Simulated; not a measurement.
Reactions of C₄H₇NO, SMILES `CC1C=NCO1`.

Computed with an electronic-structure code on PBE0-D4/def2-TZVP structures; ΔE is electronic, products minus reactants. CCSD(T)/CBS is the MP2 limit (def2-TZVPP, def2-QZVPP) plus CCSD(T) − MP2 in def2-TZVPP, frozen cores. This one scheme is used for every species, atoms too. Functionals use def2-TZVPP. Open shells (•) are unrestricted, without spin–orbit coupling. Spin–orbit coupling would lower the free atoms: a little for C, O. For Mg outer-core shells are correlated without core-valence functions, so the limit isn't a true one: a few kJ/mol of doubt a bond, and 10 to 20 or more in all where bonds break to atoms. Each species was taken in one conformer, which may not be the lowest.

| reaction | HF/CBS(def2) (kJ/mol) | PBE-D4 (kJ/mol) | r2SCAN-D4 (kJ/mol) | CCSD(T)/CBS(def2) (kJ/mol) |
| --- | --- | --- | --- | --- |
| `CC1C=NCO1` → 4 C• + 7 H• + N• + O• | 3838 | 5599 | 5428 | 5408 |
| `CC1C=NCO1` → `CCN=C=CO` | 126 | 101 | 110 | 121 |
| `CC1C=NCO1` → `CN(C)C#CO` | 216 | 205 | 217 | 218 |
| `CC1C=NCO1` → `C/C=N/C(C)=O` | -59 | -54 | -54 | -42 |
| `CC1C=NCO1` + `[CH3][Mg][OH]` → `C[O][Mg][CH3]` + `C1=NCOC1` | 59 | 68 | 71 | 76 |
| `CC1C=NCO1` → `CC1(O)C=NC1` | 99 | 82 | 89 | 78 |
| `CC1C=NCO1` → `CCOCC#N` | 4 | 33 | 30 | 18 |
| `CC1C=NCO1` → `COCCC#N` | -1 | 32 | 29 | 16 |
| `CC1C=NCO1` → `C=C(C=N)OC` | 77 | 78 | 79 | 80 |
| `CC1C=NCO1` → `C1=NCOC1` + `[CH2]` (triplet) | 303 | 456 | 429 | 452 |

Largest T1 diagnostic: 0.015, for `C/C=N/C(C)=O`.

Wall-clock times of runs on species here (3 to 13 atoms): PBE-D4/def2-TZVPP single point (12 runs), 0.5 to 8 s each on 2 to 4 threads, plus one NVIDIA H100 GPU for one of the runs; CCSD(T)/def2-TZVPP single point (12 runs), 1 s to 6.1 min each on 2 to 4 threads, plus one NVIDIA H100 GPU for one of the runs. They ran on various AMD EPYC, Arm Neoverse and Intel Xeon processors (where recorded). Some hosts and some GPUs were shared, so the times are rough. The program was a development build.
